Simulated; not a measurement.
Values are calculated unless marked as measured or tabulated.
Species: the ruthenium ion Ru2+. Configuration: [Ar] 3d10 4s1 4p6 4d6 5p1 (not the ground configuration).

Code: a radial shooting solver on a logarithmic mesh with Libxc functionals. Model: scalar-relativistic Kohn-Sham, r2SCAN, spin-polarised, spherical densities, finite nucleus; open shells are filled with parallel spins first (spin-orbit coupling, left out, can overturn this in heavy ions); meta-GGA in the generalised Kohn-Sham scheme; Fermi nuclear charge, rms radius 4.4809 fm.

Energy parts (hartree):
| part | energy |
|---|---|
| total | -4527.39249 |
| kinetic | 4681.80355 |
| electron-nucleus | -10878.33187 |
| Hartree | 1802.11186 |
| exchange-correlation | -132.97603 |

Orbitals (lengths in bohr, moments of r in powers of bohr; r(max) is where P^2 peaks):
| orbital | occ. | eigenvalue (hartree) | r(max) |
|---|---|---|---|
| 1s up | 1 | -809.0118 | 0.02172 |
| 1s down | 1 | -809.0015 | 0.02172 |
| 2s up | 1 | -117.7627 | 0.1228 |
| 2s down | 1 | -117.7202 | 0.1228 |
| 2p up | 3 | -105.4870 | 0.09826 |
| 2p down | 3 | -105.4523 | 0.09825 |
| 3s up | 1 | -21.85629 | 0.3609 |
| 3s down | 1 | -21.83428 | 0.3611 |
| 3p up | 3 | -17.78853 | 0.3544 |
| 3p down | 3 | -17.76113 | 0.3547 |
| 3d up | 5 | -11.26520 | 0.3016 |
| 3d down | 5 | -11.22183 | 0.3020 |
| 4s up | 1 | -3.99874 | 0.9131 |
| 4s down | 0 | -3.77089 | 0.9094 |
| 4p up | 3 | -2.84662 | 0.9760 |
| 4p down | 3 | -2.62292 | 0.9744 |
| 4d up | 5 | -1.17943 | 1.151 |
| 4d down | 1 | -0.97797 | 1.160 |
| 5p up | 1 | -0.58565 | 2.756 |
| 5p down | 0 | -0.48569 | 2.883 |

The highest occupied level is 5p up at -15.936 eV. The configuration is held as typed, so some empty levels lie below it. The density falls to 0.001 e/bohr^3 at r = 4.11 bohr. Summed over all electrons, <r^2> = 38.02 bohr^2, which gives a Langevin (diamagnetic) susceptibility term of -30.1 x 10^-6 cm^3/mol.

Timing: the calculation behind this needed 0.16 s of wall time on one thread (processor not recorded).
